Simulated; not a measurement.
Results at the PBE0-D4/def2-TZVP geometry: LUMO energy (PBE0/def2-TZVPP) -1.66 eV; HOMO–LUMO gap (PBE0/def2-TZVPP) 4.37 eV; HOMO–LUMO gap (PBE/def2-TZVPP) 2.55 eV.

**Question.** Which molecule gave them?
A. `B[N]1[AlH][CH]1O`
B. `[CH3][GeH2][CH2]Cl`
C. `C#C[SiH]1CS1`
D. `C=[C]1[CH2][GaH]1`

**Answer.** D. The others give `C#C[SiH]1CS1`: -1.00, 6.03, 3.99; `[CH3][GeH2][CH2]Cl`: 0.45, 8.29, 5.98; `B[N]1[AlH][CH]1O`: -1.55, 5.38, 3.38.

Wall-clock times of runs on species here: PBE0-D4/def2-TZVP vibrational analysis (3 runs), 3.2 to 11 min each. They ran on 2 threads of AMD EPYC 7571 or Arm Neoverse V1. Shared hosts; development build.
